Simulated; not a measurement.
Q: Excited configurations of No I: one electron is placed in a higher orbital outside [Rn] 5f14 7s1. The ground configuration is [Rn] 5f14 7s2. Calculated with a radial shooting solver on a logarithmic mesh with Libxc functionals: Dirac Kohn-Sham, PBE, spin-unpolarised, spherical densities, point nucleus; open shells fill j = l - 1/2 first. Excitation = E - E(ground); binding = E(ion) - E, where the ion is the core of charge +1; n* = 1/sqrt(2 binding) in atomic units, and the quantum defect is n - n*.

outer orbital  excitation (eV)  binding (eV)     n*  quantum defect  eigenvalue (eV)  <r> (bohr)
6d3/2                    3.650         3.263  2.042           3.958           -0.698       4.286
6f5/2                    5.992         0.921  3.844           2.156           -0.431       17.05
7p1/2                    2.977         3.936  1.859           5.141           -1.917       5.073
7d3/2                    5.478         1.435  3.079           3.921           -0.714       12.06

Estimate the row for 7f5/2.

A: excitation (eV) 6.271; binding (eV) 0.641; n* 4.606; quantum defect 2.394; eigenvalue (eV) -0.367; <r> (bohr) 28.80. The Delta-SCF ionisation energy is 6.913 eV (NIST Atomic Spectra Database: 6.626 eV, measured). Self-interaction in the functional shifts the binding energies and quantum defects, so they are the method's values and not measured ones. Spin polarisation and multiplet splitting are left out, so open shells lie too high by an amount that depends on their filling.

Beside tabulated values, note that spin-unpolarised runs miss the spin-polarisation part of the exchange energy of open shells.

Timing: 7 timed runs behind this took 0.24 to 0.33 s of wall time each (median 0.27 s), on one thread (processor not recorded).
